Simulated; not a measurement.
Consider the formal exchange of groups at the Si–O bond: `FCO[SiH2]F` + `C[CH2][AlH2]` → `F[SiH2][CH2][AlH2]` + `COCF`.

Program: an electronic-structure code. Geometries: PBE0-D4/def2-TZVP. ΔE: electronic, gas phase. CBS: MP2 limit from def2 TZ/QZ plus the TZ coupled-cluster correction, frozen cores. DFT in def2-TZVPP. HSE06 is defined as in plane-wave codes. Each species was taken in one conformer, which may not be the lowest.

CCSD(T)/CBS gives +1.09 eV.

**Question.** Another level gave +1.00 eV. Which?
A. PBE-D4/def2-TZVPP
B. HSE06-D4/def2-TZVPP
C. CAM-B3LYP/def2-TZVPP
D. r2SCANh-D4/def2-TZVPP

**Answer.** B. HSE06-D4 1.00, CAM-B3LYP 1.10, PBE-D4 0.96, r2SCANh-D4 1.04 eV.

Largest T1 diagnostic among the species: 0.012.

At CCSD(T), def2-SVP lies −0.07 eV from the extrapolated value and def2-TZVPP −0.02 eV. From BLYP to BHLYP (50 % exact exchange), in def2-TZVPP and without D4, ΔE moves by +0.09 eV. Leaving LDA and LC-ωPBE aside and taking each functional with its dispersion term where it has one, the values, not all of them listed here, spread over 0.16 eV, from PBE-D4 to BHLYP-D4.

CCSD(T)/CBS has its own doubt, a few kJ/mol and more with outer-core shells, so smaller differences from it don't rank the levels.

Wall times of runs on species here (9 to 10 atoms): PBE-D4/def2-TZVPP single point (4 runs), 1.3 to 3.8 s each; PBE0-D4/def2-TZVP vibrational analysis (4 runs), 52 s to 2.9 min each. They ran on 2 to 4 threads of Arm Neoverse V1 (where recorded). Some hosts were shared, and the program was a development build.
